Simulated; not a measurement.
## Nudged elastic band run: BCl$_{2}$FH

Input:

```yaml
crystal:
  periodic: [false, false, false]
  atoms:
    - { symbol: B, position_ang: [0.0, 0.0, -0.441117] }
    - { symbol: F, position_ang: [0.0, 0.0, 0.857347] }
    - { symbol: Cl, position_ang: [1.527424, 0.0, -1.291817] }
    - { symbol: Cl, position_ang: [-1.527424, 0.0, -1.291817] }
    - { symbol: H, position_ang: [0.0, 0.0, 4.667404] }
magnetization:
  spin_polarized: true
  initial_magnetization: 1
basis:
  gaussian: { orbitals: def2-SVP }
hamiltonian:
  xc: hf
neb:
  order_check: false
  images: 5
  f_tol: 0.05
  max_iterations: 60
  final_atoms:
    - { symbol: B, position_ang: [0.0, 0.0, -0.793454] }
    - { symbol: F, position_ang: [0.0, 0.0, 2.810503] }
    - { symbol: Cl, position_ang: [1.535377, 0.0, -1.614106] }
    - { symbol: Cl, position_ang: [-1.535377, 0.0, -1.614106] }
    - { symbol: H, position_ang: [0.0, 0.0, 3.711163] }
  initial_path:
    images:
      - { positions_ang: [[0.0, 0.0, -0.441117], [0.0, 0.0, 0.857347], [1.527424, 0.0, -1.291817], [-1.527424, 0.0, -1.291817], [0.0, 0.0, 4.667404]] }
      - { positions_ang: [[0.0, 0.0, -0.294078], [0.0, 0.0, 1.094898], [1.555216, 0.0, -1.17121133], [-1.555216, 0.0, -1.17121133], [0.0, 0.0, 4.04160267]] }
      - { positions_ang: [[0.0, 0.0, -0.147039], [0.0, 0.0, 1.332449], [1.583008, 0.0, -1.05060567], [-1.583008, 0.0, -1.05060567], [0.0, 0.0, 3.41580133]] }
      - { positions_ang: [[0.0, 0.0, 0.0], [0.0, 0.0, 1.57], [1.6108, 0.0, -0.93], [-1.6108, 0.0, -0.93], [0.0, 0.0, 2.79]] }
      - { positions_ang: [[0.0, 0.0, -0.26448467], [0.0, 0.0, 1.983501], [1.585659, 0.0, -1.15803533], [-1.585659, 0.0, -1.15803533], [0.0, 0.0, 3.09705433]] }
      - { positions_ang: [[0.0, 0.0, -0.52896933], [0.0, 0.0, 2.397002], [1.560518, 0.0, -1.38607067], [-1.560518, 0.0, -1.38607067], [0.0, 0.0, 3.40410867]] }
      - { positions_ang: [[0.0, 0.0, -0.793454], [0.0, 0.0, 2.810503], [1.535377, 0.0, -1.614106], [-1.535377, 0.0, -1.614106], [0.0, 0.0, 3.711163]] }
```

Command:

```bash
$ dft run input.yaml --threads 1 --pin off --max-ram 2048MiB --backend cpu --events-out ev --progress --plain --runs-dir out
```

Output, in part (warnings, iteration lines, the closing report on the highest movable image, with atoms numbered from 0):

```
NEB end point (image 0): max|allowed force component| = 1.957e-2 eV/Å (the criterion of neb.relax_end_points is 1.000e-2)
NEB end point (image 6): max|allowed force component| = 8.978e-3 eV/Å (the criterion of neb.relax_end_points is 1.000e-2)
NEB iter   1: max|band force component| = 8.052e0 eV/Å  barrier→ = 3.5187 eV  barrier← = 2.0213 eV  Δτ_max = 0.1328 Å  (330 SCF iters)
NEB iter   2: max|band force component| = 4.446e0 eV/Å  barrier→ = 2.2409 eV  barrier← = 0.7434 eV  Δτ_max = 0.1582 Å  (208 SCF iters)
NEB iter   3: max|band force component| = 4.174e0 eV/Å  barrier→ = 2.4622 eV  barrier← = 0.9648 eV  Δτ_max = 0.0522 Å  (206 SCF iters)
NEB iter   4: max|band force component| = 6.579e-1 eV/Å  barrier→ = 2.5234 eV  barrier← = 1.0259 eV  Δτ_max = 0.0066 Å  (212 SCF iters)
NEB iter   5: max|band force component| = 8.693e0 eV/Å  barrier→ = 2.5554 eV  barrier← = 1.0580 eV  CI = image 3  Δτ_max = 0.2000 Å  (173 SCF iters)
NEB iter   6: max|band force component| = 7.584e0 eV/Å  barrier→ = 2.4491 eV  barrier← = 0.9517 eV  CI = image 3  Δτ_max = 0.2000 Å  (189 SCF iters)
NEB iter   7: max|band force component| = 6.717e0 eV/Å  barrier→ = 3.3134 eV  barrier← = 1.8160 eV  CI = image 3  Δτ_max = 0.1992 Å  (203 SCF iters)
NEB iter   8: max|band force component| = 5.473e0 eV/Å  barrier→ = 3.6141 eV  barrier← = 2.1167 eV  CI = image 3  Δτ_max = 0.0980 Å  (216 SCF iters)
NEB iter   9: max|band force component| = 2.523e0 eV/Å  barrier→ = 3.8704 eV  barrier← = 2.3730 eV  CI = image 3  Δτ_max = 0.0334 Å  (221 SCF iters)
NEB iter  10: max|band force component| = 1.956e0 eV/Å  barrier→ = 3.8783 eV  barrier← = 2.3808 eV  CI = image 3  Δτ_max = 0.0183 Å  (182 SCF iters)
NEB iter  11: max|band force component| = 4.775e-2 eV/Å  barrier→ = 3.8951 eV  barrier← = 2.3976 eV  CI = image 3  Δτ_max = 0.0026 Å  (185 SCF iters)
NEB iter  12: max|band force component| = 4.159e-2 eV/Å  barrier→ = 3.8949 eV  barrier← = 2.3975 eV  CI = image 3  Δτ_max = 0.0000 Å  (444 SCF iters)
Total energy: -28387.98895884 eV, -1043.2393521673 hartree
Atom 0 at    -0.000002     0.000000    -0.112637 Å, force    -0.000000     0.000000    -0.027043 eV/Å
Atom 1 at     0.000001     0.000000     1.667581 Å, force    -0.000000     0.000000    -0.028473 eV/Å
Atom 2 at     1.529817    -0.000000    -0.927824 Å, force     0.003703    -0.000000     0.005334 eV/Å
Atom 3 at    -1.529818    -0.000000    -0.927828 Å, force    -0.003703    -0.000000     0.005334 eV/Å
Atom 4 at     0.000002    -0.000000     2.800707 Å, force     0.000000    -0.000000     0.044850 eV/Å
Dipole moment:    -0.000000     0.000000    -0.060332 e Å
```

It converged. The band force fell under the threshold earlier too, but the program's further tests of the path sent the band on. Neighbouring images differ by up to 3.8 eV, so the band resolves the path poorly. A vibrational analysis at the climbing image gives 2 clearly imaginary modes (2952i, 425i cm⁻¹): a point of higher order, so a lower path passes nearby.

Final band (atoms are numbered from 1 in the order of the input):

| image | path coordinate (Å) | energy (kJ/mol) | B1–F2 (Å) | F2–H5 (Å) |
| --- | --- | --- | --- | --- |
| 0 | 0.00 | 0.0 | 1.30 | 3.81 |
| 1 | 0.74 | 0.5 | 1.30 | 2.99 |
| 2 | 1.47 | 12.6 | 1.30 | 2.17 |
| 3 | 2.21 | 375.8 | 1.78 | 1.13 |
| 4 | 2.84 | 173.8 | 2.47 | 0.90 |
| 5 | 3.47 | 147.7 | 3.03 | 0.90 |
| 6 | 4.10 | 144.5 | 3.60 | 0.90 |

Run time: 63 s on 1 thread of Arm Neoverse V1 (shared host), peak memory 0.15 GiB.
